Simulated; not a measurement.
Input (SVWN5/def2-TZVP):

Input:
```yaml
crystal:
  periodic: [false, false, false]
  atoms:
    - {symbol: N, position_ang: [-0.99925183, -0.58404635, 0.01476071]}
    - {symbol: N, position_ang: [0.98020722, -0.61545350, 0.01558941]}
    - {symbol: O, position_ang: [-1.20182693, 0.54398221, -0.01378481]}
    - {symbol: O, position_ang: [1.21849096, 0.50558016, -0.01277155]}
basis:
  gaussian:
    orbitals: def2-TZVP
hamiltonian:
  xc: {name: SVWN5}
relax: {f_tol: 0.003, max_steps: 100}
```

End of the output:

```
mean field evaluation 4: about -7020.2023 eV, gradient 2.1e0 eV
mean field evaluation 8: about -7020.1981 eV, gradient 5.4e-2 eV
mean field evaluation 16: about -7020.1981 eV, gradient 1.8e-4 eV
mean field -7020.19814679 eV, -257.9875234335 hartree, gradient 1.1e-5 eV, S^2 0.000000; 0 other end points of the search recorded, 0 dependent functions left out
the calculation of the forces begins
reference -7020.19816677 eV, -257.9875241676 hartree; 15, 15 occupied and 109, 109 virtual orbitals, 612 factors
relax step   1: F+E_penalty+E_count = -7020.19814679 eV  Δ(F+E_penalty+E_count) = +0.000e0 eV  max|allowed force component| = 2.264e-1 eV/Å  Δτ_max = 0.0000 Å  (36 SCF iters, accepted)
these checks for a lower state are left out or cut short: starts, cluster_reference, orbital_swaps, neighbouring_geometries, increment
integrals: 0.03 GiB planned
612 factors; their error is unknown
mean field: 0.28 GiB planned
mean field -7020.20734738 eV, -257.9878615487 hartree, gradient 6.0e-6 eV, S^2 0.000000; 0 other end points of the search recorded, 0 dependent functions left out
the calculation of the forces begins
reference -7020.20736727 eV, -257.9878622798 hartree; 15, 15 occupied and 109, 109 virtual orbitals, 612 factors
relax step   2: F+E_penalty+E_count = -7020.20734738 eV  Δ(F+E_penalty+E_count) = -9.201e-3 eV  max|allowed force component| = 9.964e-2 eV/Å  Δτ_max = 0.0391 Å  (33 SCF iters, accepted)
these checks for a lower state are left out or cut short: starts, cluster_reference, orbital_swaps, neighbouring_geometries, increment
integrals: 0.03 GiB planned
612 factors; their error is unknown
mean field: 0.28 GiB planned
mean field evaluation 32: about -7020.2198 eV, gradient 5.0e-1 eV
mean field -7020.20751055 eV, -257.9878675451 hartree, gradient 7.6e-6 eV, S^2 0.000000; 0 other end points of the search recorded, 0 dependent functions left out
the calculation of the forces begins
reference -7020.20753044 eV, -257.9878682759 hartree; 15, 15 occupied and 109, 109 virtual orbitals, 612 factors
relax step   3: F+E_penalty+E_count = -7020.20751055 eV  Δ(F+E_penalty+E_count) = -1.632e-4 eV  max|allowed force component| = 2.452e-2 eV/Å  Δτ_max = 0.0012 Å  (35 SCF iters, accepted)
these checks for a lower state are left out or cut short: starts, cluster_reference, orbital_swaps, neighbouring_geometries, increment
integrals: 0.03 GiB planned
612 factors; their error is unknown
mean field: 0.28 GiB planned
mean field -7020.20756786 eV, -257.9878696513 hartree, gradient 7.6e-6 eV, S^2 0.000000; 0 other end points of the search recorded, 0 dependent functions left out
the calculation of the forces begins
reference -7020.20758774 eV, -257.9878703819 hartree; 15, 15 occupied and 109, 109 virtual orbitals, 612 factors
relax step   4: F+E_penalty+E_count = -7020.20756786 eV  Δ(F+E_penalty+E_count) = -5.731e-5 eV  max|allowed force component| = 1.267e-3 eV/Å  Δτ_max = 0.0024 Å  (34 SCF iters, accepted)
integrals: 0.03 GiB planned
612 factors; their error is unknown
mean field: 0.28 GiB planned
mean field evaluation 64: about -7020.2076 eV, gradient 6.4e-3 eV
mean field -7020.20756786 eV, -257.9878696513 hartree, gradient 6.0e-6 eV, S^2 0.000000; 1 other end points of the search recorded, 0 dependent functions left out
the calculation of the forces begins
reference -7020.20758774 eV, -257.9878703819 hartree; 15, 15 occupied and 109, 109 virtual orbitals, 612 factors
Total energy: -7020.20758774 eV, -257.9878703819 hartree
Atom 0 at    -1.000644    -0.588376     0.014870 Å, force     0.000608     0.001245    -0.000031 eV/Å
Atom 1 at     0.981461    -0.619825     0.015700 Å, force    -0.000568     0.001264    -0.000032 eV/Å
Atom 2 at    -1.161673     0.547697    -0.013878 Å, force     0.000799    -0.001267     0.000032 eV/Å
Atom 3 at     1.178475     0.510567    -0.012898 Å, force    -0.000839    -0.001241     0.000031 eV/Å
Dipole moment:     0.000646     0.040664    -0.001029 e Å
```
